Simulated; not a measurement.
`O[Si](O)(O)CF` + `F[C@H]1S[Si@@H]1F` → `O[Si](O)(F)CF` + `O[Si@H]1S[C@H]1F`  (redistribution)

Program: an electronic-structure code. Geometries: PBE0-D4/def2-TZVP. ΔE: electronic, gas phase. CCSD(T)/CBS is the MP2 limit (def2-TZVPP, def2-QZVPP) plus CCSD(T) − MP2 in def2-TZVPP, frozen cores. Functionals use def2-TZVPP. B3LYP here is the variant with VWN-RPA as its local correlation; programs differ in this. Each species was taken in one conformer, which may not be the lowest.

```csv
level,ΔE (kcal/mol),difference from CCSD(T)/CBS
PBE-D4,-3.2,0.4
r2SCAN-D4,-3.5,0.1
PBE0-D4,-3.5,0.1
B3LYP-D4,-3.5,0.1
ωB97X-V,-3.5,0.1
ωB97M-V,-3.4,0.2
B2PLYP,-3.6,0.0
PBE,-3.2,0.4
r2SCAN,-3.5,0.1
PBE0,-3.5,0.1
B3LYP,-3.5,0.1
HF/def2-TZVPP,-4.4,-0.8
MP2/def2-TZVPP,-3.8,-0.2
SCS-MP2/def2-TZVPP,-3.8,-0.2
CCSD/def2-TZVPP,-3.7,-0.1
CCSD(T)/def2-TZVPP,-3.6,0.0
HF/def2-QZVPP,-4.4,-0.8
MP2/def2-QZVPP,-3.8,-0.2
SCS-MP2/def2-QZVPP,-3.9,-0.3
HF/CBS(def2),-4.4,-0.8
MP2/CBS(def2),-3.8,-0.2
CCSD/CBS(def2),-3.7,-0.1
CCSD(T)/CBS,-3.6,0
```

Largest T1 diagnostic among the species: 0.013.

CCSD(T)/CBS has its own doubt, a few kJ/mol and more with outer-core shells, so smaller differences from it don't rank the levels.

Wall-clock times of runs on species here (7 to 11 atoms): PBE-D4/def2-TZVPP single point (4 runs), 2.8 to 3.6 s each; CCSD(T)/def2-TZVPP single point (4 runs), 2.1 to 5.7 min each. They ran on 2 to 4 threads of Arm Neoverse V1. The hosts were shared with other jobs. The program was a development build.
